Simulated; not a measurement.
Correlation energies of C₆H₆F₆O₃, SMILES `CC(O)C(=O)OC(C(F)(F)F)C(F)(F)F` by basis set

```tsv
atom	x (Å)	y (Å)	z (Å)
C1	-0.013	2.711	-0.045
C2	-0.038	1.845	1.206
O3	0.743	2.405	2.220
C4	0.448	0.449	0.910
O5	1.412	-0.052	1.415
O6	-0.337	-0.171	0.001
C7	0.033	-1.473	-0.375
C8	0.413	-1.444	-1.856
F9	1.418	-0.582	-2.025
F10	0.822	-2.642	-2.264
F11	-0.591	-1.055	-2.634
C12	-1.125	-2.407	-0.024
F13	-1.348	-2.339	1.290
F14	-0.824	-3.667	-0.329
F15	-2.251	-2.081	-0.647
H16	-0.681	2.318	-0.812
H17	-0.335	3.717	0.224
H18	1.001	2.771	-0.445
H19	-1.078	1.745	1.551
H20	1.422	1.758	2.453
H21	0.911	-1.803	0.187
```

The species carries charge 0 and has multiplicity 1. Geometry: relaxed with PBE0-D4/def2-TZVP. It is one conformer, not always the lowest. Frozen core, restricted reference. CBS rows extrapolate triple and quadruple zeta; past MP2 they add the triple-zeta difference.

```csv
basis,HF (Eh),MP2 corr.,CCSD corr.,(T),CCSD(T) total
def2-SVP,?,?,-2.49570,-0.06338,?
def2-TZVPP,?,-3.14454,-3.17354,-0.11716,?
def2-QZVPP,-1052.45474,-3.40914,–,–,–
CBS(def2),-1052.46098,?,-3.63414,as TZ,?
```

(1) Fill in the withheld values. (An estimate is asked.)

Answers

(1) The program gave: def2-SVP HF (Eh): -1051.12807; def2-SVP MP2 corr.: -2.43528; def2-SVP CCSD(T) total: -1053.68715; def2-TZVPP HF (Eh): -1052.40949; def2-TZVPP CCSD(T) total: -1055.70019; CBS(def2) MP2 corr.: -3.60515; CBS(def2) CCSD(T) total: -1056.21228.

Wall-clock times of runs on this molecule (21 atoms): PBE0-D4/def2-SVP single point, 1.4 s; PBE0-D4/def2-TZVPP single point, 3.4 s; PBE0-D4/def2-QZVPP single point, 4.2 s; CCSD(T)/def2-SVP single point, 7 s; PBE0-D4/def2-TZVP relaxation, 23 s; CCSD(T)/def2-TZVPP single point, 91 s. They ran on one NVIDIA H100 GPU, with 11 threads (processor not recorded). The program was a development build.
